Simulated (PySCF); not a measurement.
Someone meant to run M062X/6-31G, TDA (PySCF) on F2Sc (SMILES [F][Sc][F]), doublet, geometry from GFN2-xTB (such geometries of metal compounds can be far from the true shape) (the multiplicity is a formal guess).

PySCF was given this input:
```python
from pyscf import gto, scf, dft, tdscf

mol = gto.Mole()
mol.atom = '''
    Sc    0.422140    0.277792    0.224280
    F    -0.685662    0.714246   -1.184165
    F    -0.299333   -1.362428    0.660845
'''
mol.basis = '6-31g'
mol.charge = 0
mol.spin = 1
mol.verbose = 4
mol.build()

mf = dft.UKS(mol)
mf.xc = 'm062x'
mf.kernel()
td = mf.TDA()
td.nstate = 5
td.kernel()
td.analyze()
```

It wrote (shortened):

```
PySCF version 2.14.0

[INPUT] verbose = 4
[INPUT] num. atoms = 3
[INPUT] num. electrons = 39
[INPUT] charge = 0
[INPUT] spin (= nelec alpha-beta = 2S) = 1
[INPUT] symmetry False subgroup None
[INPUT] Mole.unit = angstrom
[INPUT] Symbol           X                Y                Z      unit          X                Y                Z       unit  Magmom
[INPUT]  1 Sc     0.422140000000   0.277792000000   0.224280000000 AA    0.797728986224   0.524950799595   0.423827775217 Bohr   0.0
[INPUT]  2 F     -0.685662000000   0.714246000000  -1.184165000000 AA   -1.295713394022   1.349729325566  -2.237747536296 Bohr   0.0
[INPUT]  3 F     -0.299333000000  -1.362428000000   0.660845000000 AA   -0.565657390044  -2.574615784439   1.248816060788 Bohr   0.0

nuclear repulsion = 123.741204048121
number of shells = 21
number of NR pGTOs = 134
number of NR cGTOs = 45
basis = 6-31g
ecp = {}

******** <class 'pyscf.dft.uks.UKS'> ********
method = UKS
initial guess = minao
damping factor = 0
level_shift factor = 0
DIIS = <class 'pyscf.scf.diis.CDIIS'>
diis_start_cycle = 1
diis_space = 8
diis_damp = 0
SCF conv_tol = 1e-09
SCF conv_tol_grad = None
SCF max_cycles = 50
direct_scf = True
direct_scf_tol = 1e-13
number electrons alpha = 20  beta = 19
XC library pyscf.dft.libxc version 7.1.2
    S. Lehtola, C. Steigemann, M. J. T. Oliveira, and M. A. L. Marques,  SoftwareX 7, 1–5 (2018)
XC functionals = m062x
    Y. Zhao and D. G. Truhlar,  Theor. Chem. Acc. 120, 215 (2008)
    Y. Zhao and D. G. Truhlar,  Theor. Chem. Acc. 120, 215 (2008)
radial grids:
    Treutler-Ahlrichs [JCP 102, 346 (1995); DOI:10.1063/1.469408] (M4) radial grids

becke partition: Becke, JCP 88, 2547 (1988); DOI:10.1063/1.454033
pruning grids: <function nwchem_prune>
grids dens level: 3
symmetrized grids: False
atomic radii adjust function: <function treutler_atomic_radii_adjust>
small_rho_cutoff = 0
Set gradient conv threshold to 3.16228e-05
tot grids = 49168
init E= -959.979034351213

cycle= 1 E= -960.195718935098  delta_E= -0.217  |g|= 0.574  |ddm|= 1.32
cycle= 2 E= -960.03099835609  delta_E= 0.165  |g|= 0.923  |ddm|= 0.867
cycle= 3 E= -960.322711722892  delta_E= -0.292  |g|= 0.067  |ddm|= 0.553
cycle= 4 E= -960.326020287314  delta_E= -0.00331  |g|= 0.016  |ddm|= 0.104
cycle= 5 E= -960.326605053272  delta_E= -0.000585  |g|= 0.00791  |ddm|= 0.0509
cycle= 6 E= -960.326885576564  delta_E= -0.000281  |g|= 0.00456  |ddm|= 0.0403
cycle= 7 E= -960.327029566719  delta_E= -0.000144  |g|= 0.00221  |ddm|= 0.0358
cycle= 8 E= -960.327071311007  delta_E= -4.17e-05  |g|= 0.000863  |ddm|= 0.0242
cycle= 9 E= -960.327074951851  delta_E= -3.64e-06  |g|= 0.00068  |ddm|= 0.00565
cycle= 10 E= -960.327076039134  delta_E= -1.09e-06  |g|= 0.000192  |ddm|= 0.00294
cycle= 11 E= -960.327076339743  delta_E= -3.01e-07  |g|= 7.73e-05  |ddm|= 0.00166
cycle= 12 E= -960.327076378521  delta_E= -3.88e-08  |g|= 2.5e-05  |ddm|= 0.000752
cycle= 13 E= -960.327076379802  delta_E= -1.28e-09  |g|= 9.69e-06  |ddm|= 0.000109
cycle= 14 E= -960.327076379946  delta_E= -1.45e-10  |g|= 3.54e-06  |ddm|= 4.22e-05
Extra cycle  E= -960.32707637997  delta_E= -2.36e-11  |g|= 2.74e-06  |ddm|= 7.46e-06
converged SCF energy = -960.32707637997  <S^2> = 0.75091023  2S+1 = 2.00091
<class 'pyscf.tdscf.uks.TDA'> does not have attributes  nstate

******** <class 'pyscf.tdscf.uks.TDA'> for <class 'pyscf.dft.uks.UKS'> ********
nstates = 3
deg_eia_thresh = 1.000e-03
wfnsym = None
conv_tol = 1e-05
eigh lindep = 1e-12
eigh level_shift = 0
eigh max_cycle = 100

Excitation energies (eV)
[0.95925439 1.21643887 1.40137432]

** Excitation energies and oscillator strengths **
Excited State   1:      0.95925 eV   1292.51 nm  f=0.0097
      20a ->   22a     -0.87303
      20a ->   26a     -0.47675
Excited State   2:      1.21644 eV   1019.24 nm  f=0.0230
      20a ->   21a     -0.89413
      20a ->   25a      0.39471
      20a ->   27a      0.18577
Excited State   3:      1.40137 eV    884.73 nm  f=0.0000
      20a ->   24a      0.99641

** Transition electric dipole moments (AU) **
state          X           Y           Z        Dip. S.      Osc.
  1         0.4049     -0.2867     -0.4073      0.4120      0.0097
  2         0.6709      0.4412      0.3563      0.7717      0.0230
  3        -0.0030     -0.0008     -0.0001      0.0000      0.0000

** Transition velocity dipole moments (imaginary part, AU) **
state          X           Y           Z        Dip. S.      Osc.
  1        -0.0036      0.0026      0.0036      0.0000      0.0006
  2        -0.0081     -0.0053     -0.0043      0.0001      0.0017
  3         0.0001      0.0001      0.0001      0.0000      0.0000

** Transition magnetic dipole moments (imaginary part, AU) **
state          X           Y           Z
  1        -0.0783      0.4276     -0.3780
  2         0.0040      0.0027      0.0020
  3         0.7924      0.5208      0.4216
```

Find the mistake and give the fix.

td.nstate is no attribute, so the default of three states ran. The run ends without an error and gives excitation energies of 0.96, 1.22, 1.40 eV, where the correct input gives 0.96, 1.22, 1.40, 2.11, 2.54 eV. Mend: td.nstates.
```diff
 td = mf.TDA()
-td.nstate = 5
+td.nstates = 5
 td.kernel()
```
